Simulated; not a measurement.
Values are calculated unless marked as measured or tabulated.
B II, configuration [He] 2s2. Code: a radial shooting solver on a logarithmic mesh with Libxc functionals. Model: non-relativistic Kohn-Sham, PBE, spin-polarised, spherical densities, point nucleus.

Unscreened Slater integrals over Kohn-Sham orbitals (cm^-1). They are taken over the spin-up orbitals. Empty in this configuration: 2p.

| integral | value |
|---|---|
| F0(2s,2s) | 111730 |
| F0(2s,1s) | 156890 |
| G0(2s,1s) | 11570 |
| F0(2s,2p) | 110120 |
| G1(2s,2p) | 68703 |
| F0(1s,1s) | 629710 |
| F0(1s,2p) | 153580 |
| G1(1s,2p) | 14890 |
| F0(2p,2p) | 109120 |
| F2(2p,2p) | 50673 |

Cost: the run behind this took 0.1 s on one thread (processor not recorded).
